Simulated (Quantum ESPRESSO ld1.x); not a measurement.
No LIII, 50 electrons, occupied as [Kr] 4d10 4f3 5d1 (not the ground configuration). Calculated with ld1.x of Quantum ESPRESSO 7.5: scalar-relativistic Kohn-Sham, LDA (Slater exchange, Perdew-Zunger correlation), spin-unpolarised, spherical densities, point nucleus.

Normalised radial functions P(r) = r R(r), r in bohr:

```
   r/bohr * 3s, o 4d, + 5d (the largest magnitude, 3.14, reaches the edge; | marks zero, & curves that meet)
 0.001061                             &      *
  0.00137                             &       *
  0.00177                             &        *
 0.002286                             &         *
 0.002953                             &         *
 0.003814                             &          *
 0.004927                             &          *
 0.006365                             &        *
 0.008222                             &      *
  0.01062                             &   *
  0.01372                            *|&
  0.01772                      *      |&
  0.02289                *            | &
  0.02981             *               |  +o
   0.0385              *              |   + o
  0.04974                      *      |     +  o
  0.06425                             |     *+   o
    0.083                             |      +    o      *
   0.1072                             |   +   o                  *
   0.1385                           + |o                       *
   0.1789                   o +       |                *
   0.2311            o       +        |      *
   0.2985           o              +  | *
   0.3856                 o           *       +
   0.4981                        o    *              +
   0.6434                            o*           +
   0.8311                             &    +
    1.074                             &+
    1.387                             &
```

3s: eigenvalue -10144.5 eV, 2 radial nodes at r = 0.0128, 0.0576 bohr, <r> = 0.125 bohr, 90 % of the charge inside 0.184 bohr. 4d: eigenvalue -3317.9 eV, 1 radial node at r = 0.141 bohr, <r> = 0.279 bohr, 90 % of the charge inside 0.407 bohr. 5d: eigenvalue -1922.2 eV, 2 radial nodes at r = 0.130, 0.322 bohr, <r> = 0.507 bohr, 90 % of the charge inside 0.715 bohr.

The calculation behind this took 1.4 s of wall time on one thread (processor not recorded).
